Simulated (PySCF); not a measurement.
All of these have the formula C6H8FP. Computed with PySCF 2.14.0, density-fitted response routines, TDDFT B3LYP/def2-SVPD, vertical, gas phase, core orbitals frozen in the response. Geometries: GFN2-xTB; one conformer of each isolated species. Triplets are in the Tamm–Dancoff approximation.

A. `Fc1c(cp(c1)C)C`
B. `C=CP1CC=C(F)C1`
C. `Cc1cc(C)c(F)[pH]1`
D. `C=CC1=C(F)CPC1`

Lowest singlet levels (six at most, fewer where fewer were computed) with oscillator strengths:

1. 288 nm (f 0.045); 242 nm (f 0.002); 232 nm (f 0.071); 226 nm (f 0.013); 203 nm (f 0.017); 198 nm (f 0.006); T1 2.87 eV
2. 241 nm (f 0.003); 225 nm (f 0.001); 207 nm (f 0.002); 194 nm (f 0.003); 191 nm (f 0.018); 189 nm (f 0.012); T1 4.42 eV
3. 273 nm (f 0.035); 264 nm (f 0.116); 204 nm (f 0.003); 202 nm (f 0.006); 193 nm (f 0.019); 192 nm (f 0.038); T1 3.06 eV
4. 246 nm (f 0.135); 228 nm (f 0.228); 224 nm (f 0.004); 215 nm (f 0.147); 195 nm (f 0.028); 192 nm (f 0.016); T1 3.15 eV

Task: Which spectrum belongs to which structure?

Result: 1 = C, 2 = B, 3 = A, 4 = D.
- A: S1 at 4.54 eV, HOMO→LUMO (95%); Löwdin shares by element: HOMO carbon 79% or more (atoms not listed hold the other 21%); LUMO carbon 62% or more (atoms not listed hold the other 38%); HOMO -6.49 and LUMO -1.39 eV.
- B: S1 at 5.14 eV, HOMO→LUMO (96%); Löwdin shares by element: HOMO phosphorus 60%, carbon 26% or more; LUMO carbon 63% or more, phosphorus 8%, hydrogen 5% or more (atoms not listed hold the other 24%); HOMO -6.85 and LUMO -0.63 eV.
- C: S1 at 4.31 eV, HOMO→LUMO (95%); Löwdin shares by element: HOMO carbon 74% or more (atoms not listed hold the other 26%); LUMO carbon 48% or more, phosphorus 15% (atoms not listed hold the other 37%); HOMO -6.07 and LUMO -1.17 eV.
- D: S1 at 5.05 eV, HOMO→LUMO (56%), HOMO-1→LUMO (40%); Löwdin shares by element: HOMO carbon 71% or more (atoms not listed hold the other 29%); LUMO carbon 75% or more (atoms not listed hold the other 25%); HOMO -6.36 and LUMO -1.09 eV.
B and D have S1 within 0.10 eV of each other; their strongest listed levels stand at 6.48 eV (f 0.018) and 5.44 eV (f 0.228).

Time and hardware: 4 timed runs behind this (TDDFT B3LYP/def2-SVPD; inputs of 16 atoms) needed 42 s to 2 min of wall time each, on one thread of Intel Xeon 6975P-C (where recorded). Some hosts were shared, so the times are rough.
